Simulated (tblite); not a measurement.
C₃H₁₂AsGa, charge +1, doublet, at the geometry of the source list (GFN-xTB shapes and energies of metal compounds can be far from the true ones) (a state made from the parent by changing its charge; the spin is typed, not shown lowest); GFN1-xTB in tblite.

Input for tblite:
```
$ tblite run mol.xyz --method gfn1 --charge 1 --spin 1 --spin-polarized --json tblite.json --no-restart

# file mol.xyz
17

Ga    -0.54990000     0.39840000     0.51300000
C      0.12500000     2.23830000    -0.06980000
H      0.98540000     2.14620000    -0.74050000
H      0.44240000     2.84140000     0.78660000
H     -0.64780000     2.80210000    -0.60220000
C      0.22780000    -0.49340000     2.18020000
H      0.59520000     0.24510000     2.89970000
H      1.06950000    -1.14340000     1.91950000
H     -0.51690000    -1.11110000     2.69180000
C     -2.14280000    -0.44760000    -0.45040000
H     -2.88170000     0.30630000    -0.74000000
H     -2.65240000    -1.18480000     0.17830000
H     -1.82330000    -0.95790000    -1.36510000
As     1.53560000    -1.08990000    -1.39220000
H      2.21200000    -0.51120000    -2.59660000
H      1.19220000    -2.30060000    -2.20100000
H      2.82980000    -1.73790000    -1.01120000
```

What the program printed (banner, timings and long lists left out):

```
xTB calculator
 | screened Coulomb repulsion
 | Coulomb electrostatics
 |  * isotropic Klopman-Ohno-Mataga-Nishimoto electrostatics
 |  * onsite third-order electrostatics
 | DFT-D3(BJ) dispersion correction
 | Interactions (1)
 | [1] spin polarization

halogen bonding energy    0.0000000000000E+00 Eh
repulsion energy          1.7755116505746E-01 Eh
dispersion energy        -6.0566783468467E-03 Eh
interaction energy        0.0000000000000E+00 Eh
number of electrons       3.1000000000000E+01 e
integral cutoff           4.0000000000000E+01 bohr

------------------------------------------------------------
  cycle        total energy    energy error   density error
------------------------------------------------------------
      1     -15.67291836047  -1.5844413E+01   3.7513392E-01
      2     -15.49948064178   1.7343772E-01   2.3561590E-01
      3     -15.00555683909   4.9392380E-01   2.4413689E-01
      4     -15.96653617579  -9.6097934E-01   5.4769212E-02
      5     -15.95718298955   9.3531862E-03   5.4233263E-02
      6     -15.94548956768   1.1693422E-02   6.6994076E-02
      7     -15.96687650782  -2.1386940E-02   2.7118376E-02
      8     -15.97032710262  -3.4505948E-03   1.0889490E-02
      9     -15.97082303457  -4.9593195E-04   7.9457278E-03
     10     -15.97086140898  -3.8374412E-05   7.2959694E-03
     11     -15.97112495063  -2.6354165E-04   2.6628214E-03
     12     -15.97116795356  -4.3002925E-05   1.0231299E-03
     13     -15.97117342991  -5.4763495E-06   5.4260969E-04
     14     -15.97117507742  -1.6475171E-06   3.2734380E-04
     15     -15.97117573514  -6.5771471E-07   1.1861054E-04
     16     -15.97117582022  -8.5085144E-08   5.5499500E-05
     17     -15.97117583683  -1.6605487E-08   1.5757243E-05
------------------------------------------------------------

electronic energy        -1.6142670323540E+01 Eh
total energy             -1.5971175836830E+01 Eh

Post processing:
 | Mayer-Wiberg bond orders

[Info] JSON dump of results written to 'tblite.json'
```
